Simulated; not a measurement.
Input (PBE/def2-TZVP):

Input:
```yaml
crystal:
  periodic: [false, false, false]
  atoms:
    - {symbol: Si, position_ang: [-0.66022217, -0.36529988, -0.01831391]}
    - {symbol: F, position_ang: [-1.33033620, 1.07960417, -0.10893525]}
    - {symbol: Cl, position_ang: [1.37319119, -0.14594638, 0.07402386]}
    - {symbol: H, position_ang: [-1.00303459, -1.10929614, -1.23886054]}
    - {symbol: H, position_ang: [-1.12507936, -1.01185463, 1.21726677]}
basis:
  gaussian:
    orbitals: def2-TZVP
hamiltonian:
  xc: {name: PBE}
relax: {f_tol: 0.003, max_steps: 100}
```

Output:

```
Functional definition: PBE
integrals: 0.04 GiB planned
752 factors; their error is unknown
mean field: 0.28 GiB planned
mean field evaluation 1: about -23140.7522 eV, gradient 3.5e1 eV
mean field evaluation 2: about -23135.5450 eV, gradient 7.2e1 eV
mean field evaluation 4: about -23142.6985 eV, gradient 1.9e0 eV
mean field evaluation 8: about -23142.7078 eV, gradient 5.8e-2 eV
mean field evaluation 16: about -23142.6996 eV, gradient 6.1e-5 eV
mean field -23142.69955556 eV, -850.4785219817 hartree, gradient 6.1e-5 eV, S^2 0.000000; 0 other end points of the search recorded, 0 dependent functions left out
the calculation of the forces begins
reference -23142.69958937 eV, -850.4785232242 hartree; 21, 21 occupied and 96, 96 virtual orbitals, 752 factors
relax step   1: F+E_penalty+E_count = -23142.69955556 eV  Δ(F+E_penalty+E_count) = +0.000e0 eV  max|allowed force component| = 4.116e-1 eV/Å  Δτ_max = 0.0000 Å  (26 SCF iters, accepted)
these checks for a lower state are left out or cut short: starts, cluster_reference, orbital_swaps, neighbouring_geometries, increment
integrals: 0.04 GiB planned
752 factors; their error is unknown
mean field: 0.28 GiB planned
mean field -23142.70576078 eV, -850.4787500193 hartree, gradient 1.9e-5 eV, S^2 0.000000; 0 other end points of the search recorded, 0 dependent functions left out
the calculation of the forces begins
reference -23142.70579463 eV, -850.4787512634 hartree; 21, 21 occupied and 96, 96 virtual orbitals, 752 factors
relax step   2: F+E_penalty+E_count = -23142.70576078 eV  Δ(F+E_penalty+E_count) = -6.205e-3 eV  max|allowed force component| = 2.396e-1 eV/Å  Δτ_max = 0.0100 Å  (28 SCF iters, accepted)
these checks for a lower state are left out or cut short: starts, cluster_reference, orbital_swaps, neighbouring_geometries, increment
integrals: 0.04 GiB planned
752 factors; their error is unknown
mean field: 0.28 GiB planned
mean field evaluation 32: about -23142.7072 eV, gradient 1.9e-5 eV
mean field -23142.70715556 eV, -850.4788012765 hartree, gradient 1.9e-5 eV, S^2 0.000000; 0 other end points of the search recorded, 0 dependent functions left out
the calculation of the forces begins
reference -23142.70718942 eV, -850.4788025210 hartree; 21, 21 occupied and 96, 96 virtual orbitals, 752 factors
relax step   3: F+E_penalty+E_count = -23142.70715556 eV  Δ(F+E_penalty+E_count) = -1.395e-3 eV  max|allowed force component| = 5.116e-2 eV/Å  Δτ_max = 0.0052 Å  (28 SCF iters, accepted)
these checks for a lower state are left out or cut short: starts, cluster_reference, orbital_swaps, neighbouring_geometries, increment
integrals: 0.04 GiB planned
752 factors; their error is unknown
mean field: 0.28 GiB planned
mean field -23142.70720650 eV, -850.4788031485 hartree, gradient 7.1e-5 eV, S^2 0.000000; 0 other end points of the search recorded, 0 dependent functions left out
the calculation of the forces begins
reference -23142.70724036 eV, -850.4788043928 hartree; 21, 21 occupied and 96, 96 virtual orbitals, 752 factors
relax step   4: F+E_penalty+E_count = -23142.70720650 eV  Δ(F+E_penalty+E_count) = -5.094e-5 eV  max|allowed force component| = 5.527e-3 eV/Å  Δτ_max = 0.0013 Å  (20 SCF iters, accepted)
these checks for a lower state are left out or cut short: starts, cluster_reference, orbital_swaps, neighbouring_geometries, increment
integrals: 0.04 GiB planned
752 factors; their error is unknown
mean field: 0.28 GiB planned
mean field -23142.70720839 eV, -850.4788032179 hartree, gradient 2.9e-5 eV, S^2 0.000000; 0 other end points of the search recorded, 0 dependent functions left out
the calculation of the forces begins
reference -23142.70724224 eV, -850.4788044621 hartree; 21, 21 occupied and 96, 96 virtual orbitals, 752 factors
relax step   5: F+E_penalty+E_count = -23142.70720839 eV  Δ(F+E_penalty+E_count) = -1.888e-6 eV  max|allowed force component| = 1.166e-3 eV/Å  Δτ_max = 0.0003 Å  (18 SCF iters, accepted)
integrals: 0.04 GiB planned
752 factors; their error is unknown
mean field: 0.28 GiB planned
mean field -23142.70720839 eV, -850.4788032179 hartree, gradient 2.9e-5 eV, S^2 0.000000; 1 other end points of the search recorded, 0 dependent functions left out
the calculation of the forces begins
reference -23142.70724224 eV, -850.4788044621 hartree; 21, 21 occupied and 96, 96 virtual orbitals, 752 factors
Total energy: -23142.70724224 eV, -850.4788044621 hartree
Atom 0 at    -0.657723    -0.364372    -0.018227 Å, force    -0.000583    -0.001166     0.000017 eV/Å
Atom 1 at    -1.337286     1.090988    -0.109732 Å, force    -0.000473     0.000291    -0.000035 eV/Å
Atom 2 at     1.379942    -0.147656     0.074427 Å, force     0.000272    -0.000256     0.000024 eV/Å
Atom 3 at    -1.003510    -1.115136    -1.252282 Å, force     0.000393     0.000565    -0.000015 eV/Å
Atom 4 at    -1.126904    -1.016617     1.230995 Å, force     0.000392     0.000566     0.000010 eV/Å
Dipole moment:    -0.097985    -0.246431     0.004908 e Å
```
